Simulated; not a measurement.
**Ligand exchange: Sn(CH3)(SH) + C4H10S → Sn(SH)2 + C5H12**

Gas-phase species: Sn(CH3)(SH), singlet; C4H10S (1-butanethiol) `CCCCS`, singlet; Sn(SH)2, singlet; C5H12 (pentane) `CCCCC`, singlet. The partners trade CH3 for SH: Sn–CH3 and C–SH bonds give way to Sn–SH and C–CH3.

Shapes, held fixed at every level: PBE0-D4/def2-TZVP. Flexible molecules stand in one conformer, not always the lowest. Programs: an electronic-structure code. Electronic energies: no zero-point or thermal term.

| level | kind | ΔE (kJ/mol) | less CCSD(T)/def2-TZVPP |
| --- | --- | --- | --- |
| HF/def2-TZVPP | Hartree–Fock | -134.8 | -7.7 |
| r2SCAN-D4/def2-TZVPP | meta-GGA | -137.0 | -9.9 |
| B3LYP-D4/def2-TZVPP | global hybrid | -136.2 | -9.1 |
| wB97M-V/def2-TZVPP | range-separated hybrid | -129.4 | -2.3 |
| wB97X-V/def2-TZVPP | range-separated hybrid | -129.4 | -2.3 |
| B2PLYP/def2-TZVPP | double hybrid | -133.2 | -6.1 |
| CCSD/def2-TZVPP | coupled cluster or CI | -127.3 | -0.2 |
| CCSD(T)/def2-TZVPP | coupled cluster or CI | -127.1 | 0.0 |

The highest level, CCSD(T)/def2-TZVPP, gives ΔE = -127.1 kJ/mol; the levels span -137.0 to -127.1. The column of differences is taken from that level and isn't an error. No measured value is set beside it here. For atoms past krypton def2 sets carry core potentials with scalar relativity. Outer-core shells of Sn are correlated, in sets that cover them unevenly.

Time and hardware: 26 timed runs behind this (inputs of 5 to 17 atoms) needed 2.3 s to 18 min of wall time each (median 7.8 s), on 2 to 4 threads of AMD EPYC 7R13 or Arm Neoverse V1 (where recorded), plus one NVIDIA H100 GPU for 7 of the runs. Some hosts and some GPUs were shared, and the program was a development build.
